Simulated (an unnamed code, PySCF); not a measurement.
Gas-phase reaction R1 → 3 P1, each structure at its B3LYP-D3(BJ)/def2-TZVP stationary point, reached from a drawn start (curvature not checked).
P1: H2O (SMILES O), charge 0, multiplicity 1.
R1, H6O3 (SMILES O.O.O) (charge 0, multiplicity 1, Z-matrix in Å and degrees):
```
O
H 1 0.9617
H 1 0.9778 2 106.59
O 3 1.8958 1 149.66 2 -132.98
H 4 0.9618 3 126.04 1 115.05
H 4 0.9786 5 106.32 3 100.37
O 6 1.8758 4 151.88 5 -125.01
H 7 0.9622 6 120.24 4 -110.61
H 7 0.9784 8 106.19 6 -97.88
```

P less R. No zero-point or thermal terms. One arrangement of each flexible species, with no search for the lowest. No counterpoise correction.

Correlated levels freeze the cores.

The values were computed with the unnamed code; PySCF for the D3/D4 terms. Each number belongs to the level named beside it.

Problem. Predict the reaction energy from SCS-MP2/aug-cc-pVQZ.

Solution. 0.62 eV

Problem. Estimate the reaction energy that BLYP-D4/def2-TZVPPD returns for this input.

Solution. 0.68 eV

Problem. What reaction energy does CCSD(T)/aug-cc-pVDZ give?

Solution. 0.70 eV
